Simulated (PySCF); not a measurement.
Below is a simulated gas-phase C 1s photoelectron spectrum of `CC#C[BH2-][AsH3+]`.

Every computed line was given a Gaussian of 1.0 eV full width at half maximum and an area set by the number of equivalent atoms; the highest printed point is 100. Method used: delta-SCF UKS SCAN, pcX-2 on the ionised atom, pcseg-1 elsewhere, spin-free X2C (PySCF 2.14.0).

```tsv
binding energy (eV)	intensity
287.5	0
287.6	0
287.7	1
287.8	1
287.9	3
288.0	5
288.1	8
288.2	13
288.3	20
288.4	29
288.5	39
288.6	52
288.7	65
288.8	78
288.9	89
289.0	96
289.1	100
289.2	99
289.3	93
289.4	84
289.5	72
289.6	59
289.7	46
289.8	35
289.9	25
290.0	18
290.1	13
290.2	11
290.3	11
290.4	13
290.5	18
290.6	24
290.7	31
290.8	38
290.9	45
291.0	51
291.1	54
291.2	54
291.3	51
291.4	46
291.5	39
291.6	31
291.7	24
291.8	17
291.9	12
292.0	7
292.1	5
292.2	3
292.3	1
292.4	1
292.5	0
292.6	0
```

Task: How many maxima does the curve show, and how many computed lines lie under it?

Result: The curve has 2 maxima (at 289.1 and 291.2 eV). Under it lie 3 lines from 3 inequivalent carbon sites. At this width some lines have no maximum of their own.

Task: Decompose the envelope and assign each component. Numbering: `[CH3:1][C:2]#[C:3][BH2-:4][AsH3+:5]`.

Result: 
```json
{"position (eV)": "288.96", "relative area": "1", "line": "C 1s", "atoms": "C3", "environment": "alkyne carbon"}
{"position (eV)": "289.29", "relative area": "1", "line": "C 1s", "atoms": "C2", "environment": "alkyne carbon"}
{"position (eV)": "291.15", "relative area": "1", "line": "C 1s", "atoms": "C1", "environment": "propargylic carbon"}
```

Task: What are the centre and the root-mean-square width of the whole band?

Result: The area-weighted mean of the lines is 289.80 eV. Their own spread about it is 0.97 eV (rms) and each Gaussian has σ = 1.0/2.355 = 0.42 eV; the variances add, which gives 1.05 eV.

The listed C 1s values span 2.19 eV, from C3 (bonded to C (triple bond) and B) to C1 (bonded to C and 3 H). Summing the Pauling electronegativity differences to the bonded atoms, each weighted by its formal bond order, gives -0.51 for the lowest site and -1.05 for the highest; the largest sum, 0.00, belongs to C2, 1.86 eV below the top. The smallest sum, -1.05, belongs to C1, 2.19 eV above the lowest.

Shake-up satellites, vibrational structure and lifetime widths aren't simulated. Isolated species at its PBE0-D3(BJ)/def2-SVP geometry, gas phase.

Timing: the PySCF run behind this (13 atoms in its input) took 31 s of wall time on one thread of Arm Neoverse V2, with a peak memory of 0.54 GiB. The host was shared, so the time is rough.
